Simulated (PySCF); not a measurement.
PySCF job for C4H4F2O2, SMILES C(=C1COCO1)(F)F, PBE/def2-TZVP. Geometry: B3LYP-D3(BJ)/def2-SVP. This is a generated structure with no PubChem entry under its InChIKey; it may be hypothetical. The values are those of a single conformer.

```python
import numpy as np
from pyscf import gto, scf, dft, lo
from pyscf.data import radii

mol = gto.M(
    atom='''
    F     1.48633845   -1.79326639    0.61868931
    C     1.23904320   -0.54099680    0.28679134
    F     2.34246701    0.19870666    0.26676605
    C     0.04150519   -0.03006270    0.01131913
    C    -0.28847450    1.39170835   -0.39130008
    O    -1.70196583    1.40903446   -0.26900967
    C    -2.12038870    0.09757791   -0.49864289
    O    -1.12006314   -0.74848012    0.05792263
    H     0.03256981    1.60602675   -1.43060462
    H     0.14337537    2.15405710    0.27328736
    H    -2.21276972   -0.11855771   -1.58491013
    H    -3.07630392   -0.08428360    0.01282063
    ''',
    basis='def2-TZVP',
    charge=0,
    spin=0,
    max_memory=1600,
    verbose=4,
)
mf = dft.RKS(mol, xc='pbe').density_fit(auxbasis='def2-universal-jkfit')
mf.grids.level = 3
mf.conv_tol = 1e-10
mf.max_cycle = 100
mf.kernel()
mf.analyze()

# [left out here: the lines that compute and print the populations, bond orders and multipoles]
```

Log of the run:

```
PySCF version 2.14.0

[INPUT] verbose = 4
[INPUT] num. atoms = 12
[INPUT] num. electrons = 62
[INPUT] charge = 0
[INPUT] spin (= nelec alpha-beta = 2S) = 0
[INPUT] symmetry False subgroup None
[INPUT] Mole.unit = angstrom
[INPUT] Symbol           X                Y                Z      unit          X                Y                Z       unit  Magmom
[INPUT]  1 F      1.486338450000  -1.793266390000   0.618689310000 AA    2.808772598911  -3.388782345487   1.169153352096 Bohr   0.0
[INPUT]  2 C      1.239043200000  -0.540996800000   0.286791340000 AA    2.341452304505  -1.022335786266   0.541957087497 Bohr   0.0
[INPUT]  3 F      2.342467010000   0.198706660000   0.266766050000 AA    4.426621104729   0.375501166527   0.504114773832 Bohr   0.0
[INPUT]  4 C      0.041505190000  -0.030062700000   0.011319130000 AA    0.078433441848  -0.056810269565   0.021390055668 Bohr   0.0
[INPUT]  5 C     -0.288474500000   1.391708350000  -0.391300080000 AA   -0.545137798921   2.629947626770  -0.739449983720 Bohr   0.0
[INPUT]  6 O     -1.701965830000   1.409034460000  -0.269009670000 AA   -3.216249292068   2.662689229474  -0.508354601160 Bohr   0.0
[INPUT]  7 C     -2.120388700000   0.097577910000  -0.498642890000 AA   -4.006953920623   0.184395525707  -0.942298496062 Bohr   0.0
[INPUT]  8 O     -1.120063140000  -0.748480120000   0.057922630000 AA   -2.116612576820  -1.414422436482   0.109457907115 Bohr   0.0
[INPUT]  9 H      0.032569810000   1.606026750000  -1.430604620000 AA    0.061548020829   3.034950706225  -2.703450924337 Bohr   0.0
[INPUT] 10 H      0.143375370000   2.154057100000   0.273287360000 AA    0.270940182308   4.070577975675   0.516438263705 Bohr   0.0
[INPUT] 11 H     -2.212769720000  -0.118557710000  -1.584910130000 AA   -4.181528747531  -0.224041601856  -2.995046077749 Bohr   0.0
[INPUT] 12 H     -3.076303920000  -0.084283600000   0.012820630000 AA   -5.813371884726  -0.159272920792   0.024227479444 Bohr   0.0

nuclear repulsion = 392.602835266362
[...]
pop of  0 F 4dxz          0.00003
pop of  0 F 4dx2-y2       0.00036
pop of  0 F 4f-3          0.00012
pop of  0 F 4f-2          0.00002
pop of  0 F 4f-1          0.00007
pop of  0 F 4f+0          0.00004
pop of  0 F 4f+1          0.00001
pop of  0 F 4f+2          0.00008
pop of  0 F 4f+3          0.00009
pop of  1 C 1s            1.99986
pop of  1 C 2s            0.84384
pop of  1 C 3s            0.01053
pop of  1 C 4s            0.00092
pop of  1 C 5s            0.00022
pop of  1 C 2px           0.83762
pop of  1 C 2py           0.69143
pop of  1 C 2pz           1.12483
pop of  1 C 3px           0.01418
pop of  1 C 3py           0.01420
pop of  1 C 3pz           0.00322
pop of  1 C 4px           0.00097
pop of  1 C 4py           0.00078
pop of  1 C 4pz           0.00016
pop of  1 C 3dxy          0.00353
pop of  1 C 3dyz          0.00390
pop of  1 C 3dz^2         0.00222
pop of  1 C 3dxz          0.00400
pop of  1 C 3dx2-y2       0.00350
pop of  1 C 4dxy          0.00076
pop of  1 C 4dyz          0.00016
pop of  1 C 4dz^2         0.00013
pop of  1 C 4dxz          0.00009
pop of  1 C 4dx2-y2       0.00074
pop of  1 C 4f-3          0.00080
pop of  1 C 4f-2          0.00031
pop of  1 C 4f-1          0.00061
pop of  1 C 4f+0          0.00072
pop of  1 C 4f+1          0.00069
pop of  1 C 4f+2          0.00026
pop of  1 C 4f+3          0.00056
pop of  2 F 1s            1.99995
pop of  2 F 2s            1.82616
pop of  2 F 3s            0.00465
pop of  2 F 4s            0.00070
pop of  2 F 5s            0.00003
pop of  2 F 2px           1.65112
pop of  2 F 2py           1.81136
pop of  2 F 2pz           1.91817
pop of  2 F 3px           0.00203
pop of  2 F 3py           0.00316
pop of  2 F 3pz           0.00213
pop of  2 F 4px           0.00015
pop of  2 F 4py           0.00016
pop of  2 F 4pz           0.00014
pop of  2 F 3dxy          0.00322
pop of  2 F 3dyz          0.00047
pop of  2 F 3dz^2         0.00120
pop of  2 F 3dxz          0.00117
pop of  2 F 3dx2-y2       0.00177
pop of  2 F 4dxy          0.00038
pop of  2 F 4dyz          0.00004
pop of  2 F 4dz^2         0.00016
pop of  2 F 4dxz          0.00009
pop of  2 F 4dx2-y2       0.00021
pop of  2 F 4f-3          0.00015
pop of  2 F 4f-2          0.00004
pop of  2 F 4f-1          0.00003
pop of  2 F 4f+0          0.00003
pop of  2 F 4f+1          0.00007
pop of  2 F 4f+2          0.00001
pop of  2 F 4f+3          0.00007
pop of  3 C 1s            1.99985
pop of  3 C 2s            0.92526
pop of  3 C 3s            0.00627
pop of  3 C 4s            0.00087
pop of  3 C 5s            0.00019
pop of  3 C 2px           0.89772
pop of  3 C 2py           0.95265
pop of  3 C 2pz           1.11497
pop of  3 C 3px           0.00629
pop of  3 C 3py           0.00746
pop of  3 C 3pz           0.00345
pop of  3 C 4px           0.00203
pop of  3 C 4py           0.00049
pop of  3 C 4pz           0.00025
pop of  3 C 3dxy          0.00202
pop of  3 C 3dyz          0.00100
pop of  3 C 3dz^2         0.00176
pop of  3 C 3dxz          0.00466
pop of  3 C 3dx2-y2       0.00197
pop of  3 C 4dxy          0.00074
pop of  3 C 4dyz          0.00030
pop of  3 C 4dz^2         0.00020
pop of  3 C 4dxz          0.00025
pop of  3 C 4dx2-y2       0.00051
pop of  3 C 4f-3          0.00088
pop of  3 C 4f-2          0.00027
pop of  3 C 4f-1          0.00045
pop of  3 C 4f+0          0.00069
pop of  3 C 4f+1          0.00082
pop of  3 C 4f+2          0.00033
pop of  3 C 4f+3          0.00034
pop of  4 C 1s            1.99985
pop of  4 C 2s            1.00716
pop of  4 C 3s            0.00395
pop of  4 C 4s            0.00099
pop of  4 C 5s            0.00008
pop of  4 C 2px           0.78751
pop of  4 C 2py           1.06123
pop of  4 C 2pz           1.13946
pop of  4 C 3px           0.00749
pop of  4 C 3py           0.00456
pop of  4 C 3pz           0.00394
pop of  4 C 4px           0.00061
pop of  4 C 4py           0.00077
pop of  4 C 4pz           0.00056
pop of  4 C 3dxy          0.00209
pop of  4 C 3dyz          0.00113
pop of  4 C 3dz^2         0.00205
pop of  4 C 3dxz          0.00386
pop of  4 C 3dx2-y2       0.00189
pop of  4 C 4dxy          0.00042
pop of  4 C 4dyz          0.00019
pop of  4 C 4dz^2         0.00020
pop of  4 C 4dxz          0.00017
pop of  4 C 4dx2-y2       0.00031
pop of  4 C 4f-3          0.00011
pop of  4 C 4f-2          0.00015
pop of  4 C 4f-1          0.00031
pop of  4 C 4f+0          0.00048
pop of  4 C 4f+1          0.00050
pop of  4 C 4f+2          0.00016
pop of  4 C 4f+3          0.00049
pop of  5 O 1s            1.99993
pop of  5 O 2s            1.63172
pop of  5 O 3s            0.00465
pop of  5 O 4s            0.00054
pop of  5 O 5s            0.00003
pop of  5 O 2px           1.33981
pop of  5 O 2py           1.49004
pop of  5 O 2pz           1.86202
pop of  5 O 3px           0.00485
pop of  5 O 3py           0.00370
pop of  5 O 3pz           0.00614
pop of  5 O 4px           0.00015
pop of  5 O 4py           0.00019
pop of  5 O 4pz           0.00019
pop of  5 O 3dxy          0.00172
pop of  5 O 3dyz          0.00189
pop of  5 O 3dz^2         0.00270
pop of  5 O 3dxz          0.00092
pop of  5 O 3dx2-y2       0.00337
pop of  5 O 4dxy          0.00009
pop of  5 O 4dyz          0.00014
pop of  5 O 4dz^2         0.00029
pop of  5 O 4dxz          0.00009
pop of  5 O 4dx2-y2       0.00014
pop of  5 O 4f-3          0.00004
pop of  5 O 4f-2          0.00003
pop of  5 O 4f-1          0.00016
pop of  5 O 4f+0          0.00016
pop of  5 O 4f+1          0.00015
pop of  5 O 4f+2          0.00002
pop of  5 O 4f+3          0.00023
pop of  6 C 1s            1.99986
pop of  6 C 2s            0.99296
pop of  6 C 3s            0.00535
pop of  6 C 4s            0.00101
pop of  6 C 5s            0.00011
pop of  6 C 2px           0.97066
pop of  6 C 2py           0.72957
pop of  6 C 2pz           1.08898
pop of  6 C 3px           0.00517
pop of  6 C 3py           0.01198
pop of  6 C 3pz           0.00690
pop of  6 C 4px           0.00049
pop of  6 C 4py           0.00034
pop of  6 C 4pz           0.00064
pop of  6 C 3dxy          0.00277
pop of  6 C 3dyz          0.00427
pop of  6 C 3dz^2         0.00338
pop of  6 C 3dxz          0.00286
pop of  6 C 3dx2-y2       0.00276
pop of  6 C 4dxy          0.00018
pop of  6 C 4dyz          0.00012
pop of  6 C 4dz^2         0.00015
pop of  6 C 4dxz          0.00009
pop of  6 C 4dx2-y2       0.00047
pop of  6 C 4f-3          0.00033
pop of  6 C 4f-2          0.00008
pop of  6 C 4f-1          0.00031
pop of  6 C 4f+0          0.00093
pop of  6 C 4f+1          0.00022
pop of  6 C 4f+2          0.00015
pop of  6 C 4f+3          0.00039
pop of  7 O 1s            1.99993
pop of  7 O 2s            1.62063
pop of  7 O 3s            0.00456
pop of  7 O 4s            0.00069
pop of  7 O 5s            0.00004
pop of  7 O 2px           1.25455
pop of  7 O 2py           1.64882
pop of  7 O 2pz           1.76047
pop of  7 O 3px           0.00615
pop of  7 O 3py           0.00328
pop of  7 O 3pz           0.00429
pop of  7 O 4px           0.00023
pop of  7 O 4py           0.00021
pop of  7 O 4pz           0.00031
pop of  7 O 3dxy          0.00316
pop of  7 O 3dyz          0.00306
pop of  7 O 3dz^2         0.00231
pop of  7 O 3dxz          0.00091
pop of  7 O 3dx2-y2       0.00159
pop of  7 O 4dxy          0.00016
pop of  7 O 4dyz          0.00026
pop of  7 O 4dz^2         0.00023
pop of  7 O 4dxz          0.00006
pop of  7 O 4dx2-y2       0.00012
pop of  7 O 4f-3          0.00025
pop of  7 O 4f-2          0.00008
pop of  7 O 4f-1          0.00010
pop of  7 O 4f+0          0.00017
pop of  7 O 4f+1          0.00015
pop of  7 O 4f+2          0.00006
pop of  7 O 4f+3          0.00005
pop of  8 H 1s            0.87825
pop of  8 H 2s            0.00483
pop of  8 H 3s            0.00296
pop of  8 H 2px           0.00028
pop of  8 H 2py           0.00022
pop of  8 H 2pz           0.00073
pop of  9 H 1s            0.84806
pop of  9 H 2s            0.00547
pop of  9 H 3s            0.00310
pop of  9 H 2px           0.00022
pop of  9 H 2py           0.00045
pop of  9 H 2pz           0.00031
pop of  10 H 1s           0.89841
pop of  10 H 2s           0.00547
pop of  10 H 3s           0.00309
pop of  10 H 2px          0.00014
pop of  10 H 2py          0.00049
pop of  10 H 2pz          0.00098
pop of  11 H 1s           0.85196
pop of  11 H 2s           0.00647
pop of  11 H 3s           0.00326
pop of  11 H 2px          0.00065
pop of  11 H 2py          0.00022
pop of  11 H 2pz          0.00026
 [note: PySCF takes these on meta-Lowdin orbitals]
 ** Mulliken atomic charges  **
charge of    0F =     -0.21491
charge of    1C =      0.43427
charge of    2F =     -0.22900
charge of    3C =      0.06504
charge of    4C =     -0.03267
charge of    5O =     -0.35612
charge of    6C =      0.16650
charge of    7O =     -0.31686
charge of    8H =      0.11273
charge of    9H =      0.14239
charge of   10H =      0.09143
charge of   11H =      0.13718
Dipole moment(X, Y, Z, Debye): -0.95327,  0.91768, -1.02272
Mulliken charges [-0.1246  0.2658 -0.1399 -0.0197 -0.045  -0.2436  0.0932 -0.2131  0.1008
  0.1287  0.0709  0.1265] spin [0. 0. 0. 0. 0. 0. 0. 0. 0. 0. 0. 0.]
lowdin charges [ 0.2469 -0.4864  0.2297 -0.3144 -0.2754  0.1991 -0.3751  0.2673  0.1318
  0.1414  0.1097  0.1251] spin [0. 0. 0. 0. 0. 0. 0. 0. 0. 0. 0. 0.]
meta_lowdin charges [-0.2149  0.4343 -0.229   0.065  -0.0327 -0.3561  0.1665 -0.3169  0.1127
  0.1424  0.0914  0.1372] spin [0. 0. 0. 0. 0. 0. 0. 0. 0. 0. 0. 0.]
IAO charges [-0.2248  0.4623 -0.2394  0.0588 -0.0868 -0.3679  0.1202 -0.3255  0.1413
  0.1736  0.1191  0.169 ] spin [0. 0. 0. 0. 0. 0. 0. 0. 0. 0. 0. 0.]
bond order F1-C2: Mayer 1.186, Wiberg (Lowdin) 1.826
bond order C2-F3: Mayer 1.158, Wiberg (Lowdin) 1.782
bond order F1-C4: Mayer 0.000, Wiberg (Lowdin) 0.171
bond order C2-C4: Mayer 1.696, Wiberg (Lowdin) 1.856
bond order F3-C4: Mayer -0.020, Wiberg (Lowdin) 0.175
bond order C2-C5: Mayer 0.011, Wiberg (Lowdin) 0.202
bond order C4-C5: Mayer 1.017, Wiberg (Lowdin) 1.146
bond order C4-O6: Mayer 0.010, Wiberg (Lowdin) 0.140
bond order C5-O6: Mayer 1.025, Wiberg (Lowdin) 1.440
bond order C4-C7: Mayer 0.032, Wiberg (Lowdin) 0.230
bond order C5-C7: Mayer 0.039, Wiberg (Lowdin) 0.226
bond order O6-C7: Mayer 1.085, Wiberg (Lowdin) 1.540
bond order C2-O8: Mayer 0.069, Wiberg (Lowdin) 0.200
bond order C4-O8: Mayer 1.086, Wiberg (Lowdin) 1.525
bond order C5-O8: Mayer -0.006, Wiberg (Lowdin) 0.125
bond order C7-O8: Mayer 1.012, Wiberg (Lowdin) 1.419
bond order C5-H9: Mayer 0.930, Wiberg (Lowdin) 0.864
bond order C5-H10: Mayer 0.931, Wiberg (Lowdin) 0.870
bond order C7-H11: Mayer 0.933, Wiberg (Lowdin) 0.897
bond order C7-H12: Mayer 0.944, Wiberg (Lowdin) 0.903
dipole / D [-0.9533  0.9177 -1.0227] traceless quadrupole (Buckingham) / D A [[ 1.0973  4.2426  1.0673]
 [ 4.2426 -3.1591  0.6699]
 [ 1.0673  0.6699  2.0618]]
ESP charges [-0.0845  0.1498 -0.1281  0.1125  0.0406 -0.3147  0.1608 -0.2873  0.0649
  0.1039  0.0623  0.1198]
```

The run converged.

Cost: around 40 core-seconds (rough).
